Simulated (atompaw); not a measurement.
Plane-wave convergence, PAW (atompaw) potential for europium (Eu)

| Property | Result |
| --- | --- |
| Element | europium (Eu) |
| Generator | atompaw 4.2.0.5 |
| Type | PAW |
| Functional | PBEsol |
| Relativity | scalar-relativistic |
| Frozen core | [Kr] 4d10 4f6 |
| Valence charge | 11 |
| Reference configuration | 5s2 5p6 5d1 6s0.5 6p0 (charge +1.5) |
| Partial waves | 5s (bound): rc 1.75 bohr; 6s (bound): rc 2.40 bohr; 5p (bound): rc 2.30 bohr; 6p (bound, empty): rc 3.00 bohr; 5d (bound): rc 3.00 bohr; 5d channel at 3.15 Ry: rc 3.00 bohr |
| Local potential | bessel scheme, radius 2.20 bohr |
| Core correction | smooth core density matched at 2.20 bohr |
| Augmentation charge | sinc compensation charge, radius 2.90 bohr; PAW radius 3.00 bohr; waves and projectors: custom rrkj vanderbiltortho |

The pseudo-atom Hamiltonian at the reference potential is diagonalised in spherical Bessel functions j_l(qr) that vanish at 20 bohr, with q² up to the cutoff. All-electron valence levels (Ry): 5s -4.2696, 6s -0.8724, 5p -2.6797, 6p -0.5888, 5d -0.8612.

Q: How do the lowest levels (Ry) of each channel move with the cutoff, and are there ghosts?

A:

```
cutoff (Ry)     s #1     s #2     p #1     p #2     d #1     d #2     f #1     f #2  Σ f·Δε (mRy)
          8  -4.2406  -0.8393  -2.5353  -0.5887  -0.8489  -0.2504  -0.1913  -0.0811         953.8
         12  -4.2631  -0.8638  -2.6715  -0.5888  -0.8609  -0.2730  -0.1914  -0.0813          66.9
         15  -4.2672  -0.8699  -2.6791  -0.5888  -0.8610  -0.2775  -0.1914  -0.0813           9.9
         21  -4.2695  -0.8722  -2.6794  -0.5888  -0.8612  -0.2788  -0.1914  -0.0813           2.5
         25  -4.2695  -0.8722  -2.6796  -0.5888  -0.8612  -0.2789  -0.1914  -0.0813           1.0
         35  -4.2696  -0.8723  -2.6797  -0.5888  -0.8612  -0.2791  -0.1914  -0.0813           0.4
        400  -4.2697  -0.8724  -2.6797  -0.5888  -0.8612  -0.2793  -0.1914  -0.0813           0.0
```

Result: no extra level below or beside the all-electron valence levels (s, p, d, f tested); 10 mRy is reached at 15 Ry and 1 mRy at 25 Ry.

The atompaw run behind this took 8.2 s of wall time on one thread (processor not recorded).
